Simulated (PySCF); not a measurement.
Ga(H)2(F)(AsH3) (AsFGaH5), SMILES [AsH3].[GaH2][F] (of its parts, which are bonded in the computed structure), neutral, multiplicity 1.

The structure is a stationary point at B3LYP-D3(BJ)/def2-SVP. The structure was generated by enumeration; whether it is a known compound was not checked.

All values below come from TDDFT-B3LYP/def2-SVPD run with PySCF.

Vertical excitations.  State labels are in the subgroup Cs.

Computed UV-visible absorptions:
```json
[
 {"state": "S1", "symmetry": "A\"", "energy (eV)": "6.26", "λ (nm)": "198", "f": "0.001", "main pairs": "HOMO→LUMO 95 %"},
 {"state": "S2", "symmetry": "A\"", "energy (eV)": "6.64", "λ (nm)": "187", "f": "0.015", "main pairs": "HOMO→LUMO+1 98 %"},
 {"state": "S3", "symmetry": "A'", "energy (eV)": "6.68", "λ (nm)": "186", "f": "0.131", "main pairs": "HOMO−1→LUMO 80 %"},
 {"state": "S4", "symmetry": "A'", "energy (eV)": "6.89", "λ (nm)": "180", "f": "0.012", "main pairs": "HOMO→LUMO+2 73 %, HOMO−1→LUMO+1 23 %"},
 {"state": "S5", "symmetry": "A\"", "energy (eV)": "7.09", "λ (nm)": "175", "f": "0.016", "main pairs": "HOMO−1→LUMO+2 95 %"},
 {"state": "S6", "symmetry": "A'", "energy (eV)": "7.13", "λ (nm)": "174", "f": "0.355", "main pairs": "HOMO−1→LUMO+1 62 %, HOMO→LUMO+2 14 %, HOMO−1→LUMO 12 %"},
 {"state": "S7", "symmetry": "A\"", "energy (eV)": "7.21", "λ (nm)": "172", "f": "0.032", "main pairs": "HOMO→LUMO+3 96 %"},
 {"state": "S8", "symmetry": "A'", "energy (eV)": "7.54", "λ (nm)": "164", "f": "0.135", "main pairs": "HOMO−1→LUMO+3 88 %"},
 {"state": "S9", "symmetry": "A\"", "energy (eV)": "7.96", "λ (nm)": "156", "f": "0.062", "main pairs": "HOMO→LUMO+5 52 %, HOMO→LUMO+4 45 %"},
 {"state": "S10", "symmetry": "A'", "energy (eV)": "8.12", "λ (nm)": "153", "f": "0.075", "main pairs": "HOMO−2→LUMO 73 %, HOMO−1→LUMO+4 21 %"},
 {"state": "T1", "symmetry": "A\"", "energy (eV)": "5.93", "λ (nm)": "209", "f": "0", "main pairs": "HOMO→LUMO 88 %"},
 {"state": "T2", "symmetry": "A'", "energy (eV)": "6.11", "λ (nm)": "203", "f": "0", "main pairs": "HOMO−1→LUMO+1 86 %"},
 {"state": "T3", "symmetry": "A'", "energy (eV)": "6.17", "λ (nm)": "201", "f": "0", "main pairs": "HOMO−1→LUMO 88 %"},
 {"state": "T4", "symmetry": "A\"", "energy (eV)": "6.20", "λ (nm)": "200", "f": "0", "main pairs": "HOMO−1→LUMO+2 88 %"}
]
```
Triplets are in the Tamm–Dancoff approximation, which puts them higher than full response would, so one can lie above its singlet here.
